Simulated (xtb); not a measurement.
C4H9O (SMILES CCC[CH]O), doublet, at a GFN2-xTB geometry, atoms displaced at random by about 0.06 Å a coordinate; GFN2-xTB in xtb 6.7.1.

Starting point, a job that works:

xtb was given this input:
```
$ xtb mol.xyz --gfn 2 --chrg 0 --uhf 1 --ohess --json

# file mol.xyz
14

C      2.40063885    -0.22019498    -0.07723591
C      0.90795133    -0.34798894    -0.59508605
C      0.04152702     0.56769818     0.27911338
C     -1.40542164     0.61249960    -0.23399378
O     -2.13963435    -0.34068189     0.51263532
H      3.06095441    -0.95228689    -0.52564249
H      2.69533761     0.72472322    -0.25683369
H      2.44003721    -0.37210381     1.02965878
H      0.49489203    -1.41406965    -0.27813747
H      0.80479218    -0.21834585    -1.56081752
H      0.02369318     0.44640305     1.39621173
H      0.34809907     1.57150378     0.09405083
H     -1.70183532     0.76497540    -1.03835480
H     -2.98334951    -0.45924333     0.10831697
```

It converges to -17.13854 Eh.

Edit:
```diff
-$ xtb mol.xyz --gfn 2 --chrg 0 --uhf 1 --ohess --json
+$ xtb mol.xyz --gfn 3 --chrg 0 --uhf 1 --ohess --json
```

**Question.** Predict the outcome of the edited job.

**Answer.** --gfn 3 names no method. The program accepts it and gives the same energy as the correct input, -17.13854 Eh, so here the slip does no harm.

Edit:
```diff
-$ xtb mol.xyz --gfn 2 --chrg 0 --uhf 1 --ohess --json
+$ xtb mol.xyz --gfn 2 --chrg 0 --uhf 1 --ohess --optimise --json
```

**Question.** What happens when this is run?

**Answer.** An option is misspelt. The program ignores the option; the run is otherwise unchanged.

Edit:
```diff
-$ xtb mol.xyz --gfn 2 --chrg 0 --uhf 1 --ohess --json
+$ xtb mol.xyz --gfn 2 --chrg 0 --uhf 1 --ohess --iterations 3 --json
```

**Question.** Predict the outcome of the edited job.

**Answer.** --iterations 3 is too few SCF cycles. The run doesn't converge: `-1- scf: Self consistent charge iterator did not converge`.
